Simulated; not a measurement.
Problem. Coherent X-ray form factor from a spherical all-electron density. All-electron calculation, scalar-relativistic Kohn-Sham, LDA (Slater exchange, VWN5 correlation), spin-polarised, spherical densities, finite nucleus; Fermi nuclear charge, rms radius of each element as measured or else 0.836 A^(1/3) + 0.57 fm. Program: a radial shooting solver on a logarithmic mesh with Libxc functionals.

sin(theta)/lambda (1/angstrom)  f0 (electrons)
0.05                                    95.302
0.1                                     93.289
0.15                                    90.186
0.2                                     86.305
0.25                                    81.985
0.3                                     77.530
0.4                                     69.062
0.5                                     61.832
0.6                                     55.888
0.8                                     46.796
1                                       40.080
1.25                                    33.729
1.5                                     28.703
2                                       20.996

The species is in the configuration that NIST lists as its ground one. Which atom or ion scatters so?

Solution. The nobelium ion No6+, [Rn] 5f10. Extrapolating in s^2 from the first two rows gives f0(0) = 96.0, near the electron count 96; among species with that count, the fall with angle is slower the higher Z, and the table is that of Z = 102; from so few rows the species is fixed only to a neighbour or two.

Cost: the calculation behind this took 0.33 s on one thread (processor not recorded).
